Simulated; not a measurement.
Problem. Rf+, configuration [Rn] 5f14 6d1 7s2. All-electron calculation, scalar-relativistic Kohn-Sham, PBE, spin-polarised, spherical densities, point nucleus; open shells are filled with parallel spins first (spin-orbit coupling, left out, can overturn this in heavy ions). Program: a radial shooting solver on a logarithmic mesh with Libxc functionals. Some entries of the table are withheld. Estimate them.

orbital,occ.,eigenvalue (hartree),<r> (bohr)
1s down,1,-5818.347,0.01119
1s up,1,-5818.347,0.01119
2s up,1,-1143.587,0.04696
2s down,1,-1143.587,0.04696
2p up,3,-897.3012,0.04577
2p down,3,-897.3007,0.04577
3s up,1,-299.8118,0.1218
3s down,1,-299.8117,0.1218
3p up,3,-233.3791,0.1295
3p down,3,-233.3790,0.1295
3d up,5,-187.3040,0.1187
3d down,5,-187.3037,0.1187
4s up,1,-81.93454,0.2609
4s down,1,-81.93416,0.2609
4p up,3,-60.40354,0.2876
4p down,3,-60.40320,0.2876
4d up,5,-42.84058,0.2969
4d down,5,-42.84016,0.2969
4f up,7,-25.54598,0.2851
4f down,7,-25.54562,0.2851
5s up,1,-19.64409,0.5242
5s down,1,-19.64318,0.5242
5p up,3,-12.66900,0.5998
5p down,3,-12.66832,0.5999
5d up,5,-6.53431,0.6882
5d down,5,-6.53371,0.6882
6s up,1,-3.16596,1.138
6s down,1,-3.15932,1.136
6p up,3,-1.53829,1.455
6p down,3,-1.52369,1.451
5f up,7,-0.95126,0.9413
5f down,7,-0.94748,0.9383
7s up,1,(1),(2)
7s down,1,(3),(4)
6d up,1,-0.35400,2.441
6d down,0,-0.33228,2.462

Solution. 
(1) 7s up eigenvalue (hartree): -0.46897
(2) 7s up <r> (bohr): 3.008
(3) 7s down eigenvalue (hartree): -0.44862
(4) 7s down <r> (bohr): 3.038

The run behind this took 0.56 s of wall time on one thread (processor not recorded).
